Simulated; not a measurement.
All-electron atom: the thorium ion Th2+ in [Rn] 6d2 (not the ground configuration).

Method: scalar-relativistic Kohn-Sham, r2SCAN, spin-polarised, spherical densities, finite nucleus; open shells are filled with parallel spins first (spin-orbit coupling, left out, can overturn this in heavy ions); meta-GGA in the generalised Kohn-Sham scheme; Fermi nuclear charge, rms radius 5.7848 fm; computed with a radial shooting solver on a logarithmic mesh with Libxc functionals.

Energy parts (eV):
part                       energy
total                  -719358.92
kinetic                 837641.89
electron-nucleus      -1812161.00
Hartree                 267500.52
exchange-correlation    -12340.33

Orbitals (lengths in bohr, moments of r in powers of bohr):
\begin{tabular}{lrrrr}
orbital & occ. & eigenvalue (eV) & <r^2> & <r^4> \\ \hline
1s down & 1 & -110049.5 & 0.0002786 & 2.204e-07 \\
1s up & 1 & -110049.5 & 0.0002786 & 2.204e-07 \\
2s up & 1 & -20453.95 & 0.004173 & 0.00003049 \\
2s down & 1 & -20453.89 & 0.004173 & 0.00003049 \\
2p up & 3 & -17126.87 & 0.003690 & 0.00002718 \\
2p down & 3 & -17126.83 & 0.003690 & 0.00002718 \\
3s up & 1 & -5150.620 & 0.02669 & 0.001075 \\
3s down & 1 & -5150.613 & 0.02669 & 0.001075 \\
3p up & 3 & -4218.084 & 0.02841 & 0.001264 \\
3p down & 3 & -4218.073 & 0.02841 & 0.001264 \\
3d up & 5 & -3377.268 & 0.02365 & 0.0009766 \\
3d down & 5 & -3377.236 & 0.02365 & 0.0009766 \\
4s up & 1 & -1313.167 & 0.1240 & 0.02202 \\
4s down & 1 & -1313.138 & 0.1240 & 0.02202 \\
4p up & 3 & -1007.084 & 0.1439 & 0.03026 \\
4p down & 3 & -1007.062 & 0.1439 & 0.03026 \\
4d up & 5 & -687.2724 & 0.1580 & 0.03857 \\
4d down & 5 & -687.2419 & 0.1580 & 0.03857 \\
4f up & 7 & -345.4525 & 0.1611 & 0.04698 \\
4f down & 7 & -345.4139 & 0.1611 & 0.04696 \\
5s up & 1 & -300.3253 & 0.5460 & 0.4184 \\
5s down & 1 & -300.1818 & 0.5462 & 0.4190 \\
5p up & 3 & -207.1915 & 0.6914 & 0.6845 \\
5p down & 3 & -207.0649 & 0.6921 & 0.6861 \\
5d up & 5 & -105.4310 & 0.9797 & 1.463 \\
5d down & 5 & -105.3445 & 0.9798 & 1.461 \\
6s up & 1 & -59.7152 & 2.687 & 10.33 \\
6s down & 1 & -59.4034 & 2.638 & 9.921 \\
6p up & 3 & -37.1464 & 3.962 & 22.95 \\
6p down & 3 & -36.1675 & 3.824 & 21.30 \\
6d up & 2 & -15.3092 & 8.440 & 111.4 \\
6d down & 0 & -13.0615 & 8.215 & 110.7 \\
\end{tabular}

The highest occupied level is 6d up at -15.309 eV. The spin density at the nucleus is -28.10 e/bohr^3 (1s 0.10, 2s -1.30, 3s 0.07, 4s 1.63, 5s -0.64, 6s -27.95). Summed over all electrons, <r^2> = 66.04 bohr^2, which gives a Langevin (diamagnetic) susceptibility term of -52.3 x 10^-6 cm^3/mol.

Cost: the run behind this took 0.39 s on one thread (processor not recorded).
